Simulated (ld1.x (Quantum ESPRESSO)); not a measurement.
# PW91 PAW dataset for molybdenum (Mo), scalar-relativistic all-electron reference.

molybdenum, PAW, made with ld1.x (Quantum ESPRESSO) 7.5 (PW91, scalar-relativistic). Core [Kr], reference 4d5 5s1 5p0. Waves: 5s (bound): rcut 2.45, rcutus 2.80 bohr; 5s channel at 1.25 Ry: rcut 2.45, rcutus 2.80 bohr; 5p (bound, empty): rcut 2.90, rcutus 3.90 bohr; 5p channel at 0.45 Ry: rcut 2.90, rcutus 3.90 bohr; 4d (bound): rcut 2.15, rcutus 2.25 bohr; 4d channel at 0.85 Ry: rcut 2.15, rcutus 2.25 bohr. Local part: all-electron potential smoothed inside 3.10 bohr (lloc = -1). Core correction: a·sin(br)/r model core, default radius (ld1.x builds one for every PAW set, though the input has nlcc=.false.). Augmentation charge: GAUSS, radius 2.45 bohr.

All-electron outer shells of the reference configuration (PW91, scalar-relativistic, ld1.x):

```json
{"shell": "4s", "level (eV)": "-64.41", "outermost node (bohr)": "0.51", "outermost maximum (bohr)": "0.99"}
{"shell": "4p", "level (eV)": "-38.54", "outermost node (bohr)": "0.52", "outermost maximum (bohr)": "1.06"}
{"shell": "5s", "level (eV)": "-4.14", "outermost node (bohr)": "1.34", "outermost maximum (bohr)": "2.93"}
{"shell": "4d", "level (eV)": "-3.80", "outermost node (bohr)": "0.53", "outermost maximum (bohr)": "1.38"}
{"shell": "5p", "level (eV)": "-1.09", "outermost node (bohr)": "1.54", "outermost maximum (bohr)": "4.11"}
```

(1) Estimate the cutoffs (Ry, on a coarse ladder) from which the occupation-weighted sum of valence levels, in a spherical-Bessel basis at the reference potential, stays within 10 and 1 mRy of its value at 400 Ry.

(2) What does a ghost test show?

(3) Is the overlap operator S = 1 + Σ q|β⟩⟨β| positive definite (Bessel basis up to 400 Ry)?

(4) Which valence shell sets the plane-wave cutoff?

(5) Tests: 4d5 5s0 5p0; 4d4 5s0 5p0; 4d3 5s0 5p0; 4d5.5 5s0.5 5p0; 4d5 5s0 5p1; 4d6 5s0 5p0; 4d5 5s0.5 5p0. Which has the largest error in its energy relative to the reference configuration, and how large is it?

## Answers

(1) 18 Ry and 35 Ry.

(2) No extra level below or beside the all-electron valence levels (s, p, d, f tested).

(3) Yes: its lowest eigenvalue is 0.47 (s channel).

(4) 4d: its level needs 21 Ry to come within 1 mRy, against 6 Ry for 5s.

(5) 4d3 5s0 5p0, with -543 meV (all-electron minus pseudo) on +49.27 eV.

The run behind this took 1.7 s on one thread (processor not recorded).
